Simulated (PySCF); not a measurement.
Someone meant to run HF/STO-3G (PySCF) on C4H9OSn (SMILES CC(C)(C)[O][Sn+]), charge +1, singlet, at a GFN2-xTB geometry (such geometries of metal compounds can be far from the true shape) (all electrons, no relativity).

Input for PySCF:
```python
from pyscf import gto, scf

mol = gto.Mole()
mol.atom = '''
    Sn    0.578603    0.990378    0.996028
    O    -0.139515   -0.238804   -0.240166
    C    -0.693019   -1.186220   -1.192986
    C     0.357547   -2.266210   -1.411394
    C    -1.963701   -1.752082   -0.574167
    C    -0.983843   -0.414928   -2.472947
    H     0.002670   -3.010183   -2.118445
    H     0.579249   -2.752850   -0.460717
    H     1.269742   -1.810575   -1.798762
    H    -1.719266   -2.243757    0.368310
    H    -2.428697   -2.471665   -1.241501
    H    -2.664526   -0.939183   -0.379752
    H    -0.058511    0.022576   -2.849919
    H    -1.694264    0.384875   -2.259937
    H    -1.402355   -1.071077   -3.230358
'''
mol.basis = 'sto-3g'
mol.spin = 0
mol.verbose = 4
mol.build()

mf = scf.RHF(mol)
mf.kernel()
mf.analyze()
```

It wrote (shortened):

```
Traceback (most recent call last):
  File "input.py", line 24, in <module>
  File "site-packages/pyscf/gto/mole.py", line 2604, in build
  File "site-packages/pyscf/gto/mole.py", line 2392, in nelec
RuntimeError: Electron number 91 and spin 0 are not consistent
Note mol.spin = 2S = Nalpha - Nbeta, not 2S+1
```

Question: Find the mistake and give the fix.

Answer: The charge was left out. The program stops before any SCF cycle: `RuntimeError: Electron number 91 and spin 0 are not consistent`. Mend: charge=1.
```diff
 mol.basis = 'sto-3g'
+mol.charge = 1
 mol.spin = 0
```
The mended run converges to -6191.88856 Eh.
